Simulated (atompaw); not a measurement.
**Pseudopotential generation for Mn (Z = 25): PAW (atompaw), LDA (PW92), scalar-relativistic.**

- Element: manganese (Mn)
- Generator: atompaw 4.2.0.5
- Type: PAW
- Functional: LDA (PW92)
- Relativity: scalar-relativistic
- Frozen core: [Ar]
- Valence charge: 7
- Reference configuration: 3d4 4s0 4p0 (charge +3)
- Partial waves: 4s (bound, empty): rc 2.35 bohr; 4s channel at -1.4 Ry: rc 2.35 bohr; 4p (bound, empty): rc 2.35 bohr; 4p channel at 1.1 Ry: rc 2.20 bohr; 3d (bound): rc 1.10 bohr; 3d channel at -1.95 Ry: rc 2.35 bohr
- Local potential: ultrasoft scheme with l = 3 at 0 Ry, radius 2.15 bohr
- Core correction: smooth core density matched at 1.35 bohr
- Augmentation charge: besselshape compensation charge, radius 1.80 bohr; PAW radius 2.35 bohr; waves and projectors: custom rrkj gramschmidtortho

(1) Estimate the cutoffs (Ry, on a coarse ladder) from which the occupation-weighted sum of valence levels, in a spherical-Bessel basis at the reference potential, stays within 10 and 1 mRy of its value at 400 Ry.

(2) What does a ghost test show?

(3) Is the overlap operator S = 1 + Σ q|β⟩⟨β| positive definite (Bessel basis up to 400 Ry)?

## Answers

(1) 90 Ry and 140 Ry.

(2) No extra level below or beside the all-electron valence levels (s, p, d, f tested).

(3) Yes: its lowest eigenvalue is 0.38 (s channel).

The atompaw run behind this took 0.98 s of wall time on one thread (processor not recorded).
